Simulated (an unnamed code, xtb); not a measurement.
One start relaxed at several levels (xtb for GFN2-xTB, else the unnamed code in def2-TZVP; the unnamed code runs restricted): C4H12Si (intended: SMILES CCC[SiH2]C), all coordinates scaled by 1.20.

```xyz
17

C     -1.1537    -2.0053     1.9993
C     -0.1249    -0.7076     1.2186
C     -0.1113    -0.8869    -0.6087
Si     1.1890     0.6786    -1.5682
C      0.3340     2.7197    -1.2150
H     -0.6706    -3.2143     1.7127
H     -1.1449    -1.8458     3.3221
H     -2.4123    -1.9201     1.5678
H      1.1194    -0.8024     1.6910
H     -0.6168     0.4865     1.5525
H     -1.3479    -0.7632    -1.0908
H      0.3653    -2.0857    -0.9444
H      1.2621     0.3789    -3.3051
H      2.8167     0.5935    -0.8927
H     -0.9150     2.7623    -1.6737
H      1.0725     3.6242    -1.8538
H      0.3387     2.9876     0.0886
```
Charge 0, spin multiplicity 1.

Bonds are judged by distance (1.2 times the sum of covalent radii, 1.32 for bridging hydrogen, 1.5 where pieces are held stiffly; atoms across a flat four-ring of two O, N, S or halogen bridges, and doubly bridged s-block atoms, are not joined).

| level | first stationary point | lowering from it (kcal/mol) | final structure | point group | C–C bonds (Å) | C–Si bonds (Å) | C–H bonds (Å) | lowest mode (cm⁻¹) | rough cost (core-s, shared machine) |
|---|---|---|---|---|---|---|---|---|---|
| GFN2-xTB | minimum | 0.0 | same bonds | C1 | 1.525 to 1.527 | 1.899 to 1.905 | 1.086 to 1.092 | 56 | - |
| PBE | minimum | 0.0 | same bonds | C1 | 1.530 to 1.537 | 1.886 to 1.892 | 1.100 to 1.105 | 68 | 500 |
| PBE0 | minimum | 0.0 | same bonds | C1 | ___ | ___ | ___ | 69 | 1000 |

Estimate the withheld PBE0 entries.


- PBE0, C–C bonds (Å): 1.521 to 1.527
- PBE0, C–Si bonds (Å): 1.874 to 1.880
- PBE0, C–H bonds (Å): 1.093 to 1.097
